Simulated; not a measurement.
Reactions of `O[SiH2][Se][SiH3]`.

Program: an electronic-structure code. Geometries: PBE0-D4/def2-TZVP. ΔE: electronic, gas phase. CBS: MP2 limit from def2 TZ/QZ plus the TZ coupled-cluster correction, frozen cores. This one scheme is used for every species. Functionals use def2-TZVPP. def2 core potentials past Kr. For Ge, Se, Te outer-core shells are correlated without core-valence functions, which leaves a few kJ/mol of doubt a bond. Scalar relativity is left out up to krypton. Each species was taken in one conformer, which may not be the lowest.

```tsv
reaction	HF/CBS(def2) (kJ/mol)	MP2/CBS(def2) (kJ/mol)	B2PLYP (kJ/mol)	ωB97X-V (kJ/mol)
`O[SiH2][Se][SiH3]` + `BS` → `BS[SiH3]` + `O[SiH2][SeH]`	14	20	16	17
`O[SiH2][Se][SiH3]` + `[SiH3]CS` → `O[SiH2]SC[SiH3]` + `[SiH3][SeH]`	15	16	13	12
`O[SiH2][Se][SiH3]` + `O[SiH](Cl)[GeH3]` → `[SiH3][Se][GeH3]` + `O[SiH2][SiH](O)Cl`	27	42	34	33
`O[SiH2][Se][SiH3]` + GeH₄ → `[SiH3][Se][GeH3]` + silanol	5	16	12	16
`O[SiH2][Se][SiH3]` + `OB(O)F` → `OB(F)O[SiH3]` + `O[SiH2][SeH]`	-45	-16	-28	-24
`O[SiH2][Se][SiH3]` + `OC[TeH]` → `[SiH3]OC[TeH]` + `O[SiH2][SeH]`	-33	-15	-23	-20
`O[SiH2][Se][SiH3]` + H₂ → `O[SiH2][SeH]` + SiH₄	19	59	36	40
`O[SiH2][Se][SiH3]` + `[NH2][ZnH]` → `O[SiH2][NH][ZnH]` + `[SiH3][SeH]`	-33	-8	-17	-17
`O[SiH2][Se][SiH3]` + `BCl` → `[SiH3][Se]BCl` + silanol	8	1	-2	3
`O[SiH2][Se][SiH3]` + `OCO` → `OCO[SiH3]` + `O[SiH2][SeH]`	-29	-3	-15	-10
```

Give the CCSD(T)/CBS values in the same order. (An estimate is asked.)

The calculation gave: 19, 14, 38, 16, -20, -17, 48, -14, 1, -6 kJ/mol.

Largest T1 diagnostic: 0.016, for `[NH2][ZnH]`.

Wall times of runs on species here (2 to 13 atoms): PBE0-D4/def2-TZVPP single point (24 runs), 0.05 to 6 s each; wB97X-V/def2-TZVPP single point (24 runs), 0.15 to 18 s each; PBE0-D4/def2-TZVP vibrational analysis (16 runs), 0.15 s to 4.2 min each; CCSD(T)/def2-TZVPP single point (22 runs), 0.1 s to 6.6 min each. They ran on 2 to 4 threads of various AMD EPYC, Arm Neoverse and Intel Xeon processors (where recorded). Some hosts were shared, so the times are rough. The program was a development build.
